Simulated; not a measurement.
Geometry (Å), basis def2-SVP:
```xyz
1

Ce     0.00000     0.00000     0.00000
```

Output of a run of the program:

```
Functional definition: HF
integrals: 0.13 GiB planned
827 factors; integrals over basis functions are off by at most 2.8e-8 eV
mean field: 0.24 GiB planned
mean field evaluation 1: about -12862.3350 eV, gradient 5.8e1 eV
mean field evaluation 2: about -12863.4371 eV, gradient 5.8e1 eV
mean field evaluation 4: about -12878.8838 eV, gradient 4.2e1 eV
mean field evaluation 8: about -12882.9901 eV, gradient 5.6e-1 eV
mean field evaluation 16: about -12883.4419 eV, gradient 1.1e-3 eV
mean field evaluation 32: about -12883.4419 eV, gradient 1.7e-4 eV
mean field evaluation 64: about -12883.6139 eV, gradient 3.7e0 eV
mean field evaluation 96: about -12882.1119 eV, gradient 8.3e-1 eV
mean field evaluation 128: about -12884.6947 eV, gradient 6.1e-1 eV
mean field evaluation 160: about -12883.4418 eV, gradient 3.3e-2 eV
mean field evaluation 192: about -12883.5912 eV, gradient 4.1e-1 eV
mean field evaluation 224: about -12883.5371 eV, gradient 2.9e-1 eV
mean field evaluation 256: about -12885.1212 eV, gradient 3.5e-2 eV
mean field evaluation 288: about -12885.1105 eV, gradient 3.5e-2 eV
mean field evaluation 320: about -12885.0468 eV, gradient 3.6e-1 eV
mean field evaluation 352: about -12885.0653 eV, gradient 1.6e-1 eV
mean field evaluation 384: about -12885.0664 eV, gradient 6.6e-1 eV
mean field evaluation 416: about -12885.1024 eV, gradient 1.7e-1 eV
mean field evaluation 448: about -12885.1121 eV, gradient 6.6e-1 eV
mean field evaluation 480: about -12885.0659 eV, gradient 2.6e-1 eV
mean field evaluation 512: about -12883.9739 eV, gradient 6.2e-1 eV
mean field evaluation 544: about -12883.5607 eV, gradient 5.6e-1 eV
mean field evaluation 576: about -12885.1137 eV, gradient 4.4e-1 eV
mean field evaluation 608: about -12885.1108 eV, gradient 4.9e-2 eV
mean field evaluation 640: about -12885.0917 eV, gradient 1.0e0 eV
mean field evaluation 672: about -12885.1207 eV, gradient 2.5e-1 eV
mean field evaluation 704: about -12884.7850 eV, gradient 1.3e0 eV
mean field evaluation 736: about -12885.1212 eV, gradient 4.9e-3 eV
mean field evaluation 768: about -12884.9826 eV, gradient 3.4e-1 eV
mean field evaluation 800: about -12875.6807 eV, gradient 5.0e1 eV
mean field evaluation 832: about -12880.4485 eV, gradient 4.0e0 eV
mean field evaluation 864: about -12884.8604 eV, gradient 4.8e-1 eV
mean field evaluation 896: about -12883.4535 eV, gradient 3.2e-1 eV
mean field evaluation 928: about -12885.1115 eV, gradient 4.8e-1 eV
mean field evaluation 960: about -12883.7237 eV, gradient 4.6e-1 eV
mean field evaluation 992: about -12881.9860 eV, gradient 3.0e-1 eV
mean field evaluation 1024: about -12885.0510 eV, gradient 5.9e-1 eV
mean field evaluation 1056: about -12883.4673 eV, gradient 8.2e0 eV
mean field evaluation 1088: about -12879.9829 eV, gradient 6.0e-1 eV
mean field evaluation 1120: about -12885.0564 eV, gradient 5.5e-3 eV
mean field evaluation 1152: about -12885.0667 eV, gradient 2.9e-4 eV
mean field evaluation 1184: about -12885.0802 eV, gradient 2.3e-1 eV
mean field evaluation 1216: about -12884.9405 eV, gradient 6.2e-1 eV
mean field evaluation 1248: about -12885.0761 eV, gradient 2.6e-1 eV
mean field evaluation 1280: about -12882.0496 eV, gradient 3.2e-3 eV
mean field evaluation 1312: about -12884.8095 eV, gradient 7.5e-1 eV
mean field evaluation 1344: about -12885.0722 eV, gradient 1.1e-1 eV
mean field evaluation 1376: about -12884.4783 eV, gradient 2.1e-1 eV
mean field evaluation 1408: about -12884.2662 eV, gradient 3.5e-3 eV
mean field evaluation 1440: about -12884.1163 eV, gradient 1.5e-1 eV
mean field evaluation 1472: about -12884.2211 eV, gradient 3.5e-1 eV
[...]
determinant -12883.26131956 eV, -473.4511209056 hartree, with singles and doubles -12884.13854231 eV, -473.4833582472 hartree
determinant -12883.23811943 eV, -473.4502683168 hartree, with singles and doubles -12884.11704986 eV, -473.4825684140 hartree
determinant -12882.96944161 eV, -473.4403945890 hartree, with singles and doubles -12883.99542587 eV, -473.4780988149 hartree
determinant -12882.91881752 eV, -473.4385341879 hartree, with singles and doubles -12883.94363075 eV, -473.4761953796 hartree
determinant -12882.85501346 eV, -473.4361894320 hartree, with singles and doubles -12883.94855745 eV, -473.4763764322 hartree
determinant -12882.76439771 eV, -473.4328593645 hartree, with singles and doubles -12884.00963468 eV, -473.4786209789 hartree
determinant -12882.12928321 eV, -473.4095193370 hartree, with singles and doubles -12883.49222170 eV, -473.4596064029 hartree
determinant -12882.12928311 eV, -473.4095193336 hartree, with singles and doubles -12883.49251042 eV, -473.4596170130 hartree
determinant -12882.04959979 eV, -473.4065910253 hartree, with singles and doubles -12883.47897023 eV, -473.4591194202 hartree
determinant -12882.04600432 eV, -473.4064588943 hartree, with singles and doubles -12883.45054698 eV, -473.4580748850 hartree
determinant -12881.98221383 eV, -473.4041146372 hartree, with singles and doubles -12883.41818865 eV, -473.4568857385 hartree
determinant -12881.92513116 eV, -473.4020168876 hartree, with singles and doubles -12883.31930155 eV, -473.4532517045 hartree
determinant -12881.88760662 eV, -473.4006378863 hartree, with singles and doubles -12883.29370119 eV, -473.4523109087 hartree
determinant -12885.12122434 eV, -473.5194711457 hartree, with singles and doubles -12886.07773507 eV, -473.5546222665 hartree
determinant -12885.11049145 eV, -473.5190767193 hartree, with singles and doubles -12886.07423725 eV, -473.5544937240 hartree
determinant -12885.06673142 eV, -473.5174685677 hartree, with singles and doubles -12886.06543233 eV, -473.5541701494 hartree
determinant -12885.05644366 eV, -473.5170904995 hartree, with singles and doubles -12886.02237907 eV, -473.5525879711 hartree
determinant -12884.95872828 eV, -473.5134995256 hartree, with singles and doubles -12886.06115926 eV, -473.5540131170 hartree
13 core orbitals not correlated
reference -12885.12122434 eV, -473.5194711457 hartree; 3, 1 occupied and 62, 64 virtual orbitals, 827 factors
second order -0.58642973 eV of doubles, -0.00000000 eV of singles
coupled cluster: 0.43 GiB planned
cycle   1  -0.74591530 eV  change   -1.6e-1 eV  update   6.8e-2
cycle   2  -0.88621193 eV  change   -1.4e-1 eV  update   4.1e-2
cycle   3  -0.92008851 eV  change   -3.4e-2 eV  update   2.4e-2
cycle   4  -0.95953831 eV  change   -3.9e-2 eV  update   1.7e-2
cycle   5  -0.98123611 eV  change   -2.2e-2 eV  update   1.2e-2
cycle   6  -0.98644044 eV  change   -5.2e-3 eV  update   8.3e-3
cycle   7  -0.99940624 eV  change   -1.3e-2 eV  update   6.6e-3
cycle   8  -1.00741271 eV  change   -8.0e-3 eV  update   4.8e-3
cycle   9  -1.00881714 eV  change   -1.4e-3 eV  update   3.9e-3
cycle  10  -1.01441720 eV  change   -5.6e-3 eV  update   3.5e-3
cycle  11  -1.01747291 eV  change   -3.1e-3 eV  update   3.1e-3
cycle  12  -1.02100025 eV  change   -3.5e-3 eV  update   2.9e-3
cycle  13  -1.02497331 eV  change   -4.0e-3 eV  update   2.6e-3
cycle  14  -1.02964148 eV  change   -4.7e-3 eV  update   2.3e-3
cycle  15  -1.03363954 eV  change   -4.0e-3 eV  update   1.9e-3
cycle  16  -1.03603818 eV  change   -2.4e-3 eV  update   1.7e-3
cycle  17  -1.03744920 eV  change   -1.4e-3 eV  update   1.3e-3
cycle  18  -1.03869426 eV  change   -1.2e-3 eV  update   1.1e-3
cycle  19  -1.04034748 eV  change   -1.7e-3 eV  update   9.7e-4
cycle  20  -1.04181095 eV  change   -1.5e-3 eV  update   8.0e-4
cycle  21  -1.04217762 eV  change   -3.7e-4 eV  update   6.7e-4
cycle  22  -1.04224240 eV  change   -6.5e-5 eV  update   5.9e-4
cycle  23  -1.04207132 eV  change    1.7e-4 eV  update   4.7e-4
cycle  24  -1.04213724 eV  change   -6.6e-5 eV  update   3.9e-4
cycle  25  -1.04218795 eV  change   -5.1e-5 eV  update   3.6e-4
cycle  26  -1.04215682 eV  change    3.1e-5 eV  update   3.3e-4
cycle  27  -1.04217551 eV  change   -1.9e-5 eV  update   3.0e-4
cycle  28  -1.04221864 eV  change   -4.3e-5 eV  update   2.8e-4
cycle  29  -1.04230940 eV  change   -9.1e-5 eV  update   2.6e-4
cycle  30  -1.04243602 eV  change   -1.3e-4 eV  update   2.4e-4
cycle  31  -1.04235331 eV  change    8.3e-5 eV  update   2.1e-4
cycle  32  -1.04217023 eV  change    1.8e-4 eV  update   1.8e-4
cycle  33  -1.04206614 eV  change    1.0e-4 eV  update   1.6e-4
cycle  34  -1.04203570 eV  change    3.0e-5 eV  update   1.5e-4
cycle  35  -1.04203349 eV  change    2.2e-6 eV  update   1.3e-4
cycle  36  -1.04198076 eV  change    5.3e-5 eV  update   1.1e-4
cycle  37  -1.04192768 eV  change    5.3e-5 eV  update   9.4e-5
cycle  38  -1.04186193 eV  change    6.6e-5 eV  update   8.3e-5
cycle  39  -1.04183542 eV  change    2.7e-5 eV  update   6.9e-5
cycle  40  -1.04180410 eV  change    3.1e-5 eV  update   5.9e-5
cycle  41  -1.04178137 eV  change    2.3e-5 eV  update   4.9e-5
cycle  42  -1.04175793 eV  change    2.3e-5 eV  update   4.3e-5
cycle  43  -1.04175342 eV  change    4.5e-6 eV  update   3.9e-5
cycle  44  -1.04177097 eV  change   -1.8e-5 eV  update   3.6e-5
cycle  45  -1.04179979 eV  change   -2.9e-5 eV  update   3.3e-5
cycle  46  -1.04181277 eV  change   -1.3e-5 eV  update   3.0e-5
cycle  47  -1.04181636 eV  change   -3.6e-6 eV  update   2.7e-5
cycle  48  -1.04181823 eV  change   -1.9e-6 eV  update   2.4e-5
cycle  49  -1.04183266 eV  change   -1.4e-5 eV  update   2.1e-5
cycle  50  -1.04184449 eV  change   -1.2e-5 eV  update   1.9e-5
cycle  51  -1.04184934 eV  change   -4.8e-6 eV  update   1.7e-5
cycle  52  -1.04185153 eV  change   -2.2e-6 eV  update   1.5e-5
cycle  53  -1.04185992 eV  change   -8.4e-6 eV  update   1.4e-5
cycle  54  -1.04187377 eV  change   -1.4e-5 eV  update   1.2e-5
cycle  55  -1.04188388 eV  change   -1.0e-5 eV  update   1.1e-5
cycle  56  -1.04188909 eV  change   -5.2e-6 eV  update   9.5e-6
cycle  57  -1.04188997 eV  change   -8.8e-7 eV  update   8.1e-6
cycle  58  -1.04189045 eV  change   -4.8e-7 eV  update   7.3e-6
cycle  59  -1.04189283 eV  change   -2.4e-6 eV  update   6.6e-6
cycle  60  -1.04189319 eV  change   -3.6e-7 eV  update   5.8e-6
cycle  61  -1.04189207 eV  change    1.1e-6 eV  update   5.0e-6
cycle  62  -1.04188815 eV  change    3.9e-6 eV  update   4.6e-6
cycle  63  -1.04188632 eV  change    1.8e-6 eV  update   3.8e-6
cycle  64  -1.04188714 eV  change   -8.2e-7 eV  update   3.3e-6
cycle  65  -1.04188758 eV  change   -4.4e-7 eV  update   3.0e-6
cycle  66  -1.04188654 eV  change    1.0e-6 eV  update   2.8e-6
cycle  67  -1.04188586 eV  change    6.8e-7 eV  update   2.5e-6
cycle  68  -1.04188443 eV  change    1.4e-6 eV  update   2.2e-6
cycle  69  -1.04188348 eV  change    9.5e-7 eV  update   1.8e-6
cycle  70  -1.04188139 eV  change    2.1e-6 eV  update   1.6e-6
cycle  71  -1.04188013 eV  change    1.3e-6 eV  update   1.2e-6
cycle  72  -1.04187908 eV  change    1.1e-6 eV  update   1.0e-6
cycle  73  -1.04187860 eV  change    4.8e-7 eV  update   9.4e-7
coupled cluster: 0.44 GiB planned
cycle   1  -1.04187845 eV  update   8.3e-7
cycle   2  -1.04187834 eV  change    1.1e-7 eV  update   8.1e-7
cycle   3  -1.04187801 eV  change    3.3e-7 eV  update   7.5e-7
cycle   4  -1.04187762 eV  change    4.0e-7 eV  update   6.1e-7
cycle   5  -1.04187749 eV  change    1.3e-7 eV  update   4.8e-7
cycle   6  -1.04187738 eV  change    1.0e-7 eV  update   4.0e-7
cycle   7  -1.04187728 eV  change    1.0e-7 eV  update   3.4e-7
cycle   8  -1.04187724 eV  change    4.4e-8 eV  update   3.0e-7
cycle   9  -1.04187715 eV  change    8.5e-8 eV  update   2.9e-7
cycle  10  -1.04187706 eV  change    9.5e-8 eV  update   2.5e-7
cycle  11  -1.04187695 eV  change    1.1e-7 eV  update   2.3e-7
cycle  12  -1.04187680 eV  change    1.6e-7 eV  update   1.9e-7
cycle  13  -1.04187665 eV  change    1.5e-7 eV  update   1.7e-7
cycle  14  -1.04187654 eV  change    1.1e-7 eV  update   1.5e-7
cycle  15  -1.04187646 eV  change    7.6e-8 eV  update   1.3e-7
coupled cluster: 0.44 GiB planned
Total energy: -12886.16310080 eV, -473.5577593995 hartree
```

### Question
Write an input that produces this run.

### Answer
One answer among several that fit: 
Input:
```yaml
crystal:
  periodic: [false, false, false]
  atoms:
    - {symbol: Ce, position_ang: [0.00000000, 0.00000000, 0.00000000]}
basis:
  gaussian:
    orbitals: def2-SVP
magnetization: {spin_polarized: true, initial_magnetization: 2}
correlation: {method: ccsdt, electrons: outside_noble_gas}
scf: {lower_state_search: full}
```

The determinant is spin-contaminated: <S^2> is 2.35 against 2.00 for a pure state.
